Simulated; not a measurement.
All numbers were calculated with an electronic-structure code.

Basis-set series for CH3FMoO3, SMILES `C[O][Mo](=[O])(=[O])[F]`. The species carries charge 0 and has multiplicity 1. Mo: def2 effective core potential. All single points use the PBE0-D4/def2-TZVP geometry. It is one conformer, not always the lowest.

| functional | basis | functions | energy (Eh) | HOMO (eV) | LUMO (eV) |
| --- | --- | --- | --- | --- | --- |
| PBE0-D4 | def2-SVP | 116 | -433.11549 | -9.30 | -2.44 |
| PBE0-D4 | def2-QZVPP | 456 | -433.60916 | -9.33 | -2.42 |
| ωB97M-V | def2-SVP | 116 | -433.28508 | -11.63 | -0.27 |
| ωB97M-V | def2-QZVPP | 456 | -433.79007 | -11.68 | -0.26 |

**Question.** Give the rows for def2-TZVPP. (Estimate.)

**Answer.** The calculation gave: 
| functional | basis | functions | energy (Eh) | HOMO (eV) | LUMO (eV) |
| --- | --- | --- | --- | --- | --- |
| PBE0-D4 | def2-TZVPP | 253 | -433.58517 | -9.31 | -2.40 |
| ωB97M-V | def2-TZVPP | 253 | -433.76687 | -11.66 | -0.23 |

Wall-clock times of runs on this molecule (9 atoms): PBE0-D4/def2-SVP single point, 1.4 s; PBE0-D4/def2-QZVPP single point, 8.5 s; wB97M-V/def2-TZVPP single point, 15 s; PBE0-D4/def2-TZVP vibrational analysis, 2.7 min. They ran on 4 threads of Arm Neoverse V1. The hosts were shared, and the program was a development build.
